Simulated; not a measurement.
C2H8GaNSi, SMILES `C=N[SiH](C)[GaH2]`. Charge 0, multiplicity 1. The geometry is a stationary point of PBE0-D4/def2-TZVP. It is one conformer, not always the lowest.

```xyz
13

C    -1.851    0.479    1.374
N    -1.618    0.333    0.148
Si   -0.028    0.347   -0.596
C     0.126   -1.228   -1.597
Ga    1.855    0.638    0.915
H    -1.075    0.641    2.140
H    -2.882    0.451    1.748
H    -0.043    1.510   -1.533
H    -0.715   -1.310   -2.291
H     1.054   -1.229   -2.174
H     0.122   -2.110   -0.953
H     3.327    0.598    0.348
H     1.729    0.881    2.470
```

(1) What is the dipole moment at PBE/def2-TZVPP? (Estimate.)

(2) And with r2SCAN, B3LYP, ωB97M-V? (Estimate.)

(3) Give the Mulliken charges with PBE, ωB97M-V, r2SCAN in def2-TZVPP. (An estimate is asked.)

Results:

(1) Computed: 0.74 D, with components (-0.09, -0.54, 0.51) D in this frame, pointing from negative to positive charge.

(2) The calculation gave: r2SCAN 0.79 D, B3LYP 0.80 D, ωB97M-V 0.86 D.

(3) Computed: 
| atom | PBE | ωB97M-V | r2SCAN |
| --- | --- | --- | --- |
| C1 | -0.07 | -0.07 | 0.04 |
| N2 | -0.21 | -0.28 | -0.32 |
| Si3 | 0.24 | 0.27 | 0.31 |
| C4 | -0.37 | -0.44 | -0.29 |
| Ga5 | 0.06 | 0.06 | 0.15 |
| H6 | 0.06 | 0.08 | 0.05 |
| H7 | 0.09 | 0.11 | 0.07 |
| H8 | -0.07 | -0.03 | -0.09 |
| H9 | 0.12 | 0.13 | 0.09 |
| H10 | 0.11 | 0.12 | 0.08 |
| H11 | 0.10 | 0.12 | 0.07 |
| H12 | -0.04 | -0.03 | -0.07 |
| H13 | -0.05 | -0.03 | -0.07 |

B3LYP here is the variant with VWN-RPA as its local correlation; programs differ in this.

Wall-clock times of runs on this molecule (13 atoms): PBE0-D4/def2-TZVPP single point, 3.6 s; B97M-V/def2-TZVPP single point, 7.5 s; wB97M-V/def2-TZVPP single point, 12 s; PBE0-D4/def2-TZVP relaxation, 1.8 min; PBE0-D4/def2-TZVP vibrational analysis, 3.5 min. They ran on 4 threads of Intel Xeon Platinum 8488C. The hosts were shared, and the program was a development build.
